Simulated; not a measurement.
A geometry optimisation was started from the structure below. [YH4]−, start shape: square planar.

```xyz
5

Y      0.0000     0.0000     0.0000
H      2.3411     0.0000     0.0000
H      0.0000     2.3411     0.0000
H     -2.3411     0.0000     0.0000
H      0.0000    -2.3411     0.0000
```
Charge -1, spin multiplicity 1.

Calculation: PBE-D3(BJ)/def2-TZVPD with def2 ECPs, restricted as run.

After 4 energy evaluations the energy has fallen by 11.7 kcal/mol and the intended bonds are there, in a shape that is square planar. The end point (D4h): saddle of order 2, 626i, 208i cm⁻¹. The lowest imaginary mode moves mainly H2, H3, H4, H5. The symmetry of the start probably held the run here.
Pushed off the saddle, the structure relaxes by a further 32.8 kcal/mol and now the bonds are those of the previous point, in a shape that is tetrahedral (now against before: H–Y 2.07 against 2.11 Å; sorted bond angles differing by up to 71°). The end point (Td): minimum.

Final distances Y1–H2 2.067 Å, Y1–H3 2.067 Å, Y1–H4 2.067 Å, Y1–H5 2.067 Å; angles at Y1 109, 109, 109, 109, 109, 109°.

Bonds are judged by distance (1.2 times the sum of covalent radii, 1.32 for bridging hydrogen, 1.5 where pieces are held stiffly; atoms across a flat four-ring of two O, N, S or halogen bridges, and doubly bridged s-block atoms, are not joined).
